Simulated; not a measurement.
Pulling on the Si4–H5 bond in BeH4OSi (SMILES [BeH][O][SiH3]) (multiplicity 1 held, fragments rigid). Energies count from the point at 1.481 Å.
Geometry at that point (charge 0, multiplicity 1):
```xyz
7

Be    -1.5733    -0.9306     1.0320
H     -2.5663    -1.5179     1.6833
O     -0.5220    -0.3087     0.3424
Si     0.7004     0.4143    -0.4594
H      0.7902    -0.1299    -1.8341
H      1.9793     0.1660     0.2455
H      0.4603     1.8742    -0.5299
```

R- and RO- levels are restricted; in cc, def2 and unpolarised 6-31G sets they are followed outwards from rest. Active spaces are followed from a long bond inwards. Curves can end on different states.

Cores are frozen in the correlated methods.

Programs: an electronic-structure code with Gaussian orbitals. Values without a source in brackets are computed.

R-PBE/cc-pV(T+d)Z gives 117.49 kcal/mol for the energy at R = 4.740 Å.

Where do these levels fall relative to PBE: R-r2SCAN/cc-pV(T+d)Z, R-wB97X-V/cc-pV(T+d)Z, R-MP2/cc-pV(T+d)Z, R-CCSD(T)/cc-pV(T+d)Z, SC-NEVPT2 on CASSCF(2,2)/cc-pV(T+d)Z, FIC-MRCISD+Q on CASSCF(2,2)/cc-pV(T+d)Z.

R-r2SCAN/cc-pV(T+d)Z 9.22; R-wB97X-V/cc-pV(T+d)Z 39.47; R-MP2/cc-pV(T+d)Z 14.35; R-CCSD(T)/cc-pV(T+d)Z -34.30; SC-NEVPT2 on CASSCF(2,2)/cc-pV(T+d)Z -24.57; FIC-MRCISD+Q on CASSCF(2,2)/cc-pV(T+d)Z -20.54 kcal/mol. 3 of 6 lie above PBE; the widest gap is to R-wB97X-V/cc-pV(T+d)Z. R-CCSD(T) falls below both multireference levels here: on a closed-shell reference it tends to turn over on the last points of a bond-breaking curve, so its value is a failure of the method and not the bond's true energy.

Doubts at one or more of the structures used: a restricted determinant that unrestricted orbitals would lower (R-PBE/cc-pV(T+d)Z, R-r2SCAN/cc-pV(T+d)Z, R-wB97X-V/cc-pV(T+d)Z, R-MP2/cc-pV(T+d)Z, R-CCSD(T)/cc-pV(T+d)Z); other coupled-cluster roots lie near (R-CCSD(T)/cc-pV(T+d)Z); T1 above 0.05 (R-CCSD(T)/cc-pV(T+d)Z).
